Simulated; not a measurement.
Reactions of CH7FSi3 (`F[SiH2][SiH]1C[SiH2]1`).

Isolated molecules relaxed with PBE0-D4/def2-TZVP; ΔE leaves out vibrations. CBS: MP2 limit from def2 TZ/QZ plus the TZ coupled-cluster correction, frozen cores. This one scheme is used for every species, atoms too. DFT in def2-TZVPP. No spin–orbit coupling; open shells (•) take unrestricted orbitals. Spin–orbit coupling would lower the free atoms: a little for C, F, Si. Bonds to Se are less sure, by a few kJ/mol each and by 10 to 20 or more in all where they break to atoms, as the def2 sets lack core-valence functions. Scalar relativity is left out up to krypton. One conformer a species, not always the lowest. Close contacts that the SMILES don't draw, and that count in the energies: H···Al 1.99 Å in `[AlH2][SiH2][SiH]1C[SiH2]1`; H···Si 1.63 Å in `O[SiH]1C[SiH2]1`.

```json
{"reaction": "`F[SiH2][SiH]1C[SiH2]1` + `CO[SiH](F)S` → `CO[SiH](F)S[SiH2]F` + `C1[SiH2][SiH2]1`", "CCSD(T)/CBS(def2) (kJ/mol)": "-66"}
{"reaction": "`F[SiH2][SiH]1C[SiH2]1` + `[SiH3]P` → `F[SiH2]P[SiH3]` + `C1[SiH2][SiH2]1`", "CCSD(T)/CBS(def2) (kJ/mol)": "-19"}
{"reaction": "`F[SiH2][SiH]1C[SiH2]1` + `C#CNC` → `C#CN(C)[SiH2]F` + `C1[SiH2][SiH2]1`", "CCSD(T)/CBS(def2) (kJ/mol)": "-66"}
{"reaction": "`F[SiH2][SiH]1C[SiH2]1` + H₂Se → `[SeH][SiH]1C[SiH2]1` + `F[SiH3]`", "CCSD(T)/CBS(def2) (kJ/mol)": "?"}
{"reaction": "`F[SiH2][SiH]1C[SiH2]1` + `[AlH3]` → `[AlH2][SiH2][SiH]1C[SiH2]1` + H–F", "CCSD(T)/CBS(def2) (kJ/mol)": "?"}
{"reaction": "`F[SiH2][SiH]1C[SiH2]1` + H₂O → `O[SiH]1C[SiH2]1` + `F[SiH3]`", "CCSD(T)/CBS(def2) (kJ/mol)": "?"}
{"reaction": "`F[SiH2][SiH]1C[SiH2]1` → C• + F• + 7 H• + 3 Si•", "CCSD(T)/CBS(def2) (kJ/mol)": "3996"}
{"reaction": "`F[SiH2][SiH]1C[SiH2]1` + `SS` → `F[SiH2]SS` + `C1[SiH2][SiH2]1`", "CCSD(T)/CBS(def2) (kJ/mol)": "-57"}
{"reaction": "`F[SiH2][SiH]1C[SiH2]1` + H₂S → `S[SiH]1C[SiH2]1` + `F[SiH3]`", "CCSD(T)/CBS(def2) (kJ/mol)": "-50"}
{"reaction": "`F[SiH2][SiH]1C[SiH2]1` + H₂ → `C1[SiH2][SiH2]1` + `F[SiH3]`", "CCSD(T)/CBS(def2) (kJ/mol)": "-11"}
```

**Question.** Fill in the missing values. (Estimate.)

**Answer.** The program gave: `F[SiH2][SiH]1C[SiH2]1` + H₂Se → `[SeH][SiH]1C[SiH2]1` + `F[SiH3]`: -58.9 kJ/mol; `F[SiH2][SiH]1C[SiH2]1` + `[AlH3]` → `[AlH2][SiH2][SiH]1C[SiH2]1` + H–F: +86.2 kJ/mol; `F[SiH2][SiH]1C[SiH2]1` + H₂O → `O[SiH]1C[SiH2]1` + `F[SiH3]`: -47.0 kJ/mol.

Largest T1 diagnostic: 0.014, for `O[SiH]1C[SiH2]1`.

Wall times of runs on species here (2 to 14 atoms): PBE0-D4/def2-TZVPP single point (21 runs), 0.05 to 6 s each on 2 to 4 threads, plus one NVIDIA H100 GPU for one of the runs; PBE0-D4/def2-TZVP relaxation (21 runs), 0.15 s to 2.1 min each on 2 to 4 threads, plus one NVIDIA H100 GPU for one of the runs; CCSD(T)/def2-TZVPP single point (21 runs), 0.1 s to 9.7 min each on 2 to 4 threads, plus one NVIDIA H100 GPU for one of the runs; PBE0-D4/def2-TZVP vibrational analysis (16 runs), 0.15 s to 3.6 min each on 2 to 4 threads. They ran on various AMD EPYC, Arm Neoverse and Intel Xeon processors (where recorded). Some hosts and some GPUs were shared, and the program was a development build.
